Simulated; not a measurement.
## Molecular dynamics of C3H5BO2

Input:

```yaml
crystal:
  periodic: [false, false, false]
  atoms:
    - { symbol: C, position_ang: [-0.697134, -0.905772, 1.117957] }
    - { symbol: B, position_ang: [0.109901, 0.049658, 0.154403] }
    - { symbol: C, position_ang: [0.638611, -0.133789, -1.32382] }
    - { symbol: O, position_ang: [-0.415624, 0.933296, -1.126362] }
    - { symbol: C, position_ang: [0.510285, 1.522348, 0.298746] }
    - { symbol: O, position_ang: [0.771175, 2.710831, 0.435903] }
    - { symbol: H, position_ang: [-0.005787, -1.462813, 1.779119] }
    - { symbol: H, position_ang: [-1.270387, -1.655438, 0.541909] }
    - { symbol: H, position_ang: [-1.407103, -0.361485, 1.766958] }
    - { symbol: H, position_ang: [0.222482, -0.982236, -1.90401] }
    - { symbol: H, position_ang: [1.60888, 0.2284, -1.719904] }
magnetization:
  spin_polarized: true
basis:
  gaussian: { orbitals: STO-3G }
hamiltonian:
  xc: pbe
  dispersion: d4
md:
  timestep: 2.0
  n_steps: 40
  ensemble: nvt_nose_hoover
  temperature: 1500.0
  initial_velocities: maxwell_boltzmann
  seed: 980645
  nose_hoover: { tau: 20.0, chain_length: 3 }
```

Launched with:

```bash
$ dft run input.yaml --threads 1 --pin off --max-ram 2048MiB --backend cpu --events-out ev --progress --plain --runs-dir out
```

It starts from a relaxed structure.

Output, in part (step lines, the closing report, with atoms numbered from 0):

```
md step     0: t =     0.00 fs  T =  1500.0 K  F+E_penalty+E_count = -7850.10946768 eV  E_kin = 1.745010 eV  conserved = -7848.36445769 eV  (28 SCF iters)
[... lines left out ...]
Total energy: -7845.40307643 eV, -288.3132452537 hartree
Atom 0 at    -0.497540    -0.990995     1.565537 Å, force    -0.238122     0.718691    -0.300906 eV/Å
Atom 1 at    -0.265060    -0.052415     0.283422 Å, force     0.334057    -0.181196     1.803532 eV/Å
Atom 2 at    -0.462370     0.002865    -1.177690 Å, force     0.477102    -0.923776    -0.616841 eV/Å
Atom 3 at    -0.125545     1.335075    -1.442622 Å, force     0.346341     0.639068    -0.706764 eV/Å
Atom 4 at     0.302492     1.463344     0.162274 Å, force    -0.863128     0.459334     0.419407 eV/Å
Atom 5 at     0.717799     2.553633     0.588642 Å, force     0.108085    -0.644079    -0.181103 eV/Å
Atom 6 at    -0.019457    -0.615962     2.505032 Å, force    -0.170714    -0.060893    -0.550853 eV/Å
Atom 7 at    -0.114689    -1.998016     1.368158 Å, force     0.230793    -0.473896    -0.021393 eV/Å
Atom 8 at    -1.586469    -1.123230     1.779584 Å, force     0.291221     0.143543    -0.082046 eV/Å
Atom 9 at    -0.558387    -0.677285    -2.061924 Å, force    -0.515629     0.323201     0.236967 eV/Å
Atom 10 at    14.907921    -2.516196    -7.363292 Å, force    -0.000006     0.000004    -0.000000 eV/Å
Dipole moment:    -0.053816    -0.210126    -0.100625 e Å
```

The steps, from the saved trajectory:

| time (fs) | T (K) | potential energy less start (eV) | conserved less start (meV/atom) |
| --- | --- | --- | --- |
| 0.0 | 1500 | 0.000 | 0.00 |
| 2.0 | 950 | 1.378 | 67.00 |
| 4.0 | 1497 | 0.694 | 61.81 |
| 6.0 | 722 | 1.760 | 75.75 |
| 8.0 | 923 | 1.532 | 74.69 |
| 10.0 | 1536 | 0.509 | 43.23 |
| 12.0 | 1002 | 3.052 | 214.10 |
| 14.0 | 3546 | 2.089 | 388.14 |
| 16.0 | 1572 | 4.582 | 402.02 |
| 18.0 | 903 | 5.284 | 393.73 |
| 20.0 | 888 | 5.287 | 390.57 |
| 22.0 | 1176 | 5.109 | 401.66 |
| 24.0 | 2491 | 3.583 | 395.03 |
| 26.0 | 4225 | 1.268 | 359.29 |
| 28.0 | 21340 | 16.142 | 3608.52 |
| 30.0 | 89293 | 6.469 | 13461.69 |
| 32.0 | 47543 | 6.244 | 13445.49 |
| 34.0 | 26801 | 6.308 | 13450.51 |
| 36.0 | 15550 | 5.993 | 13445.23 |
| 38.0 | 9618 | 5.812 | 13441.51 |
| 40.0 | 6201 | 5.904 | 13445.09 |
| 42.0 | 4253 | 5.818 | 13441.33 |
| 44.0 | 3018 | 5.842 | 13443.95 |
| 46.0 | 2364 | 5.618 | 13441.73 |
| 48.0 | 1948 | 5.399 | 13441.58 |
| 50.0 | 1650 | 5.200 | 13440.60 |
| 52.0 | 1359 | 5.124 | 13440.28 |
| 54.0 | 1084 | 5.146 | 13440.95 |
| 56.0 | 895 | 5.133 | 13440.30 |
| 58.0 | 754 | 5.137 | 13441.22 |
| 60.0 | 704 | 5.044 | 13440.02 |
| 62.0 | 671 | 4.972 | 13440.43 |
| 64.0 | 654 | 4.887 | 13440.09 |
| 66.0 | 639 | 4.816 | 13439.94 |
| 68.0 | 617 | 4.770 | 13440.27 |
| 70.0 | 601 | 4.719 | 13439.76 |
| 72.0 | 576 | 4.700 | 13440.13 |
| 74.0 | 570 | 4.661 | 13439.73 |
| 76.0 | 547 | 4.653 | 13439.71 |
| 78.0 | 508 | 4.676 | 13439.90 |
| 80.0 | 470 | 4.706 | 13439.92 |

All steps were run. The conserved energy changed by up to 13000 meV per atom, so the integration failed: the time step of 2 fs is too long for the fastest motions that this run met, and the later frames carry no physical meaning.

Parted: B2–O4 1.64 → 2.22 Å, C3–H11 1.11 → 16.76 Å. It ends as C3H4BO2 + H. Pairs count as bonded within 1.25 times the sum of covalent radii (0.12 Å more for H–H).

Last frame:

```xyz
11
Properties=species:S:1:pos:R:3
C -0.497 -0.991 1.565
B -0.265 -0.052 0.283
C -0.462 0.003 -1.178
O -0.126 1.335 -1.443
C 0.302 1.463 0.162
O 0.718 2.554 0.589
H -0.019 -0.616 2.505
H -0.115 -1.998 1.368
H -1.587 -1.123 1.780
H -0.558 -0.677 -2.062
H 14.908 -2.516 -7.363
```

Run time: 3.4 min on 1 thread of Intel(R) Xeon(R) Platinum 8259CL CPU @ 2.50GHz (Skylake/Cascade Lake), on a shared host, peak memory 0.14 GiB.
